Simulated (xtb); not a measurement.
xtb input (GFN-FF):

```bash
xtb mol.xyz --gfnff --opt tight --chrg 1 --uhf 2
```
mol.xyz:
```
2

Te    -0.00000000    -0.00000000    -0.03160507
H      0.00000000     0.00000000     1.64346381
```

End of the output:

```
         :::::::::::::::::::::::::::::::::::::::::::::::::::::
         ::                     SUMMARY                     ::
         :::::::::::::::::::::::::::::::::::::::::::::::::::::
         :: total energy               1.340403001849 Eh    ::
         :: gradient norm              0.000014477293 Eh/a0 ::
         ::.................................................::
         :: bond energy               -0.105614015193 Eh    ::
         :: angle energy               0.000000000000 Eh    ::
         :: torsion energy             0.000000000000 Eh    ::
         :: repulsion energy           0.002037001118 Eh    ::
         :: electrostat energy         1.444151964019 Eh    ::
         :: dispersion energy         -0.000171948094 Eh    ::
         :: HB energy                  0.000000000000 Eh    ::
         :: XB energy                  0.000000000000 Eh    ::
         :: bonded atm energy          0.000000000000 Eh    ::
         :: external energy            0.000000000000 Eh    ::
         :: add. restraining           0.000000000000 Eh    ::
         :: total charge               1.000000000000 e     ::
         :::::::::::::::::::::::::::::::::::::::::::::::::::::

           -------------------------------------------------
          |                Property Printout                |
           -------------------------------------------------

molecular dipole:
                 x           y           z       tot (Debye)
 q only:        0.000       0.000       0.561       1.426
           -------------------------------------------------
          |                Geometry Summary                 |
           -------------------------------------------------

      molecular mass/u    :      128.6110672
   center of mass at/Å    :        0.0000000       0.0000000      -0.0425707
  moments of inertia/u·Å² :        0.0000000E+00   0.2972379E+01   0.2972379E+01
rotational constants/cm⁻¹ :             Infinity   0.5671428E+01   0.5671428E+01

optimized geometry written to: xtbopt.xyz

           -------------------------------------------------
          | TOTAL ENERGY                1.340403001849 Eh   |
          | GRADIENT NORM               0.000014477293 Eh/α |
           -------------------------------------------------
########################################################################
[WARNING] Runtime exception occurred
-1- gfnff_setup: Could not read topology file.
########################################################################

------------------------------------------------------------------------
------------------------------------------------------------------------
 total:
 SCF:
 ANC optimizer:
```
